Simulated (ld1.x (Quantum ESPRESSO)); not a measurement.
**Building the PAW potential for protactinium (Pa) (LDA (PZ), scalar-relativistic).**

```json
{
  "Element": "protactinium",
  "Generator": "ld1.x (Quantum ESPRESSO) 7.5",
  "Type": "PAW",
  "Functional": "LDA (PZ)",
  "Relativity": "scalar-relativistic",
  "Frozen core": "[Xe] 4f14 5d10",
  "Valence charge": "13",
  "Reference configuration": "5f2 6s2 6p6 6d1 7s2 7p0",
  "Partial waves": "6s (bound): rcut 1.90, rcutus 2.00 bohr; 7s (bound): rcut 1.90, rcutus 2.00 bohr; 6p (bound): rcut 2.45, rcutus 2.60 bohr; 7p (bound, empty): rcut 2.45, rcutus 2.60 bohr; 6d (bound): rcut 2.90, rcutus 3.50 bohr; 6d channel at 5.1 Ry: rcut 2.90, rcutus 3.50 bohr; 5f (bound): rcut 1.55, rcutus 1.95 bohr; 5f channel at 2.55 Ry: rcut 1.55, rcutus 1.95 bohr",
  "Local potential": "all-electron potential smoothed inside 1.50 bohr (lloc = -1)",
  "Core correction": "Bessel-smoothed model core inside 1.35 bohr",
  "Augmentation charge": "PSQ, inside the norm-conserving radii"
}
```

All-electron outer shells of the reference configuration (LDA (PZ), scalar-relativistic, ld1.x):

```tsv
shell	level (eV)	outermost node (bohr)	outermost maximum (bohr)
5p	-196.88	0.41	0.71
5d	-93.14	0.43	0.82
6s	-45.90	0.80	1.39
6p	-22.53	0.91	1.65
7s	-4.33	1.79	3.54
6d	-2.51	1.10	2.49
5f	-2.50	0.45	1.11
7p	-1.24	2.27	5.02
```

Does the generator finish with these settings?

No. ld1.x (Quantum ESPRESSO) 7.5 stopped with "new_paw_hamiltonian: negative rho": the spherical valence density built from the smooth waves and the augmentation charge turned negative at some radius.

Cost: the calculation behind this lasted 0.26 s of wall time on one thread (processor not recorded).
